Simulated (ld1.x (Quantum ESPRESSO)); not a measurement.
## Reading a pseudo-wave (Ac (Z = 89))

Columns: radius, all-electron u(r) and pseudo u(r) of the 7s shell (level -8.93 eV) of actinium in the configuration [Xe] 4f14 5d10 5f0 6s2 6p6 6d1 7s1 7p0; LDA (PZ), scalar-relativistic, PAW scheme, ld1.x (Quantum ESPRESSO) 7.5.

```tsv
r (bohr)	all-electron	pseudo
0.215	-0.0957	-0.2209
0.430	0.0883	-0.4040
0.645	0.1684	-0.5204
0.860	-0.0567	-0.5568
1.075	-0.2501	-0.5161
1.290	-0.3045	-0.4146
1.505	-0.2432	-0.2749
1.720	-0.1169	-0.1190
1.935	0.0328	0.0362
2.150	0.1790	0.1803
2.365	0.3071	0.3071
2.580	0.4109	0.4109
2.795	0.4892	0.4892
3.010	0.5435	0.5435
3.225	0.5768	0.5768
3.440	0.5923	0.5923
3.655	0.5932	0.5932
3.870	0.5828	0.5828
4.085	0.5636	0.5636
4.300	0.5381	0.5381
4.515	0.5081	0.5081
4.730	0.4753	0.4753
4.945	0.4411	0.4411
5.160	0.4063	0.4063
5.375	0.3720	0.3720
5.590	0.3386	0.3386
```

Problem. How many radial nodes do the two functions have?

Solution. The all-electron 7s function has n − l − 1 = 6 (the table is too coarse to show those close to the nucleus); the pseudo-wave has 1, since 1 lower shell of the same l stays in the valence.

Problem. At about which radius was the pseudo-wave matched?

Solution. 2.45 bohr, where the columns begin to agree (steps of 0.21 bohr).

Problem. Is the pseudo-wave norm-conserving?

Solution. No, it belongs to a PAW set: the norm inside the radius is not constrained, and the difference is carried by the augmentation charge.

Cost: the run behind this took 3.1 s (wall time) on one thread (processor not recorded).
